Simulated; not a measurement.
Computed with an electronic-structure code on PBE0-D4/def2-TZVP structures; ΔE is electronic, products minus reactants. CCSD(T)/CBS adds triple-zeta CCSD(T) − MP2 to the extrapolated MP2 energy (def2 sets, frozen cores). DFT in def2-TZVPP. B3LYP here is the variant with VWN-RPA as its local correlation; programs differ in this. Each species was taken in one conformer, which may not be the lowest.

`CC[SiH2][AlH2]` + `C[SiH](N)Cl` → `C[SiH](Cl)[NH][AlH2]` + `CC[SiH3]`  (cleavage of the Al–Si bond)

`CC[SiH2][AlH2]`:

Cartesian coordinates in Å:
```
C -1.326 0.739 -0.887
C -0.759 0.867 0.522
Si 1.029 0.272 0.655
Al 1.341 -2.076 -0.004
H -1.334 -0.302 -1.222
H -2.355 1.105 -0.944
H -0.736 1.311 -1.609
H -1.367 0.294 1.230
H -0.800 1.908 0.858
H 1.889 1.140 -0.209
H 1.525 0.467 2.053
H 2.792 -2.728 -0.049
H 0.100 -2.997 -0.394
```

`C[SiH](N)Cl`:

Z-matrix (Å, degrees):
```
C
Si 1 1.853
H 1 1.092 2 110.6
H 1 1.092 2 110.4 3 120.5
H 1 1.093 2 110.6 3 -119.3
N 2 1.706 1 110.0 3 179.0
Cl 2 2.081 1 106.9 3 55.1
H 2 1.480 1 113.9 3 -60.4
H 6 1.008 2 119.7 1 169.1
H 6 1.008 2 120.0 1 -47.8
```

`C[SiH](Cl)[NH][AlH2]`:

```xyz
12

C    -1.226   -0.441    1.620
Si    0.254   -0.551    0.506
Cl    0.669   -2.571    0.273
N     0.008    0.204   -1.011
Al    1.131    1.241   -1.938
H    -1.035   -0.947    2.568
H    -1.471    0.605    1.825
H    -2.095   -0.914    1.155
H     1.466    0.055    1.104
H    -0.866   -0.032   -1.466
H     0.644    1.751   -3.355
H     2.520    1.601   -1.280
```

`CC[SiH3]`:

Cartesian coordinates in Å:
```
C -0.088 1.314 -0.533
C -0.223 0.306 0.605
Si 0.230 -1.445 0.106
H -0.358 2.323 -0.211
H -0.734 1.054 -1.375
H 0.938 1.354 -0.911
H -1.249 0.296 0.988
H 0.412 0.594 1.449
H 1.641 -1.501 -0.367
H -0.647 -1.911 -1.004
H 0.079 -2.384 1.252
```

CCSD(T)/CBS gives -110.0 kJ/mol.

(1) Another level gave -108.1 kJ/mol. Which?
A. SCS-MP2/def2-TZVPP
B. B2PLYP/def2-TZVPP
C. PBE0-D4/def2-TZVPP
D. B3LYP/def2-TZVPP

Largest T1 diagnostic among the species: 0.011.

Results:

(1) D. B3LYP -108.1, PBE0-D4 -94.2, B2PLYP -113.9, SCS-MP2/def2-TZVPP -120.8 kJ/mol.

From PBE to PBE0 (25 % exact exchange), in def2-TZVPP and without D4, ΔE moves by −3.9 kJ/mol.

CCSD(T)/CBS has its own doubt, a few kJ/mol and more with outer-core shells, so smaller differences from it don't rank the levels.

Wall-clock times of runs on species here (10 to 13 atoms): PBE0-D4/def2-TZVPP single point (4 runs), 2.4 to 5.5 s each on 2 to 4 threads; PBE0-D4/def2-TZVP relaxation (4 runs), 15 to 54 s each on 2 to 4 threads, plus one NVIDIA H100 GPU for one of the runs; CCSD(T)/def2-TZVPP single point (4 runs), 6 s to 4.4 min each on 2 to 4 threads, plus one NVIDIA H100 GPU for one of the runs; PBE0-D4/def2-TZVP vibrational analysis (2 runs), 95 s to 1.7 min each on 2 threads, plus one NVIDIA H100 GPU for one of the runs. They ran on AMD EPYC 7R13 or Arm Neoverse V1 (where recorded). Some hosts and some GPUs were shared, so the times are rough. The program was a development build.
